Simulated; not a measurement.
Ionisation ladder of boron, from B I to B III. Each ion is in the ground configuration listed by NIST, and IE = E(next ion) - E(this ion). All-electron calculation, non-relativistic Kohn-Sham, r2SCAN, spin-unpolarised, spherical densities, point nucleus; meta-GGA in the generalised Kohn-Sham scheme. Program: a radial shooting solver on a logarithmic mesh with Libxc functionals.

| species | configuration | E (hartree) | IE, Delta-SCF (eV) | -e(HOMO) (eV) | HOMO | <r> HOMO (bohr) | IE, NIST (eV) | kind | error (eV) |
|---|---|---|---|---|---|---|---|---|---|
| B I | [He] 2s2 2p1 | -24.60787 | 7.936 | 3.445 | 2p | 2.30 | 8.298 | exp. | -0.362 |
| B II | [He] 2s2 | -24.31621 | 25.502 | 19.726 | 2s | 1.79 | 25.155 | exp. | +0.347 |
| B III | [He] 2s1 | -23.37902 | 36.623 | 31.372 | 2s | 1.66 | 37.931 | exp. | -1.308 |

Reference values: NIST Atomic Spectra Database (exp. = measured, semi-emp. = semi-empirical, theory = theoretical value adopted there). The ionisation energy per charge of the ion left behind rises most, in proportion, at B II ([He] 2s2), from 7.936 to 12.751 eV. Against the entries that are not theoretical the mean signed error is -2.1 % and the largest -4.4 %. Spin polarisation and multiplet splitting are left out, so open shells lie too high by an amount that depends on their filling.

Beside tabulated values, note that spin-unpolarised runs miss the spin-polarisation part of the exchange energy of open shells.

Run times: 4 timed runs behind this took 0.02 to 2.8 s of wall time each, on one thread (processor not recorded).
